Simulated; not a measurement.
All-electron atom: the einsteinium ion Es76+ in [Ar] 3d5 (the NIST ground configuration).

Calculated with a radial shooting solver on a logarithmic mesh with Libxc functionals: scalar-relativistic Kohn-Sham, BP86, spin-polarised, spherical densities, finite nucleus; open shells are filled with parallel spins first (spin-orbit coupling, left out, can overturn this in heavy ions); Fermi nuclear charge, rms radius 5.85 fm (estimated from 0.836 A^(1/3) + 0.57 fm).

Energy parts (eV):
part                       energy
total                  -741203.24
kinetic                 933617.03
electron-nucleus      -1748179.40
Hartree                  81795.86
exchange-correlation     -8436.73

Orbitals (lengths in bohr, moments of r in powers of bohr; r(90%) holds 90 % of the orbital's charge):
orbital,occ.,eigenvalue (eV),<1/r>,<r^2>,r(90%),<r^4>
1s up,1,-145160.7,140.8,0.0002113,0.0228,1.311e-07
1s down,1,-145160.2,140.8,0.0002113,0.0228,1.310e-07
2s up,1,-32781.59,33.40,0.003097,0.0798,0.00001691
2s down,1,-32750.34,33.43,0.003092,0.0798,0.00001686
2p up,3,-27643.57,26.68,0.002878,0.0793,0.00001651
2p down,3,-27615.61,26.71,0.002872,0.0792,0.00001645
3s up,1,-12403.49,12.73,0.01861,0.187,0.0005147
3s down,1,-12361.43,12.70,0.01866,0.187,0.0005175
3p up,3,-10958.55,10.87,0.02003,0.196,0.0006145
3p down,3,-10918.60,10.84,0.02010,0.196,0.0006188
3d up,5,-9975.481,9.992,0.01624,0.181,0.0004401
3d down,0,-9925.382,9.975,0.01632,0.182,0.0004450

The highest occupied level is 3d up at -9975.5 eV. The spin density at the nucleus is -560 e/bohr^3 (1s -83, 2s -1525, 3s 1048). For comparison, the ionisation energy in NIST's Atomic Spectra Database is 9910 eV (theoretical). In exact Kohn-Sham theory the highest level is minus the ionisation energy, but local and semilocal functionals leave it too shallow, through self-interaction and a potential that decays too fast; potentials with the right tail come closer.

Timing: the calculation behind this took 0.12 s of wall time on one thread (processor not recorded).
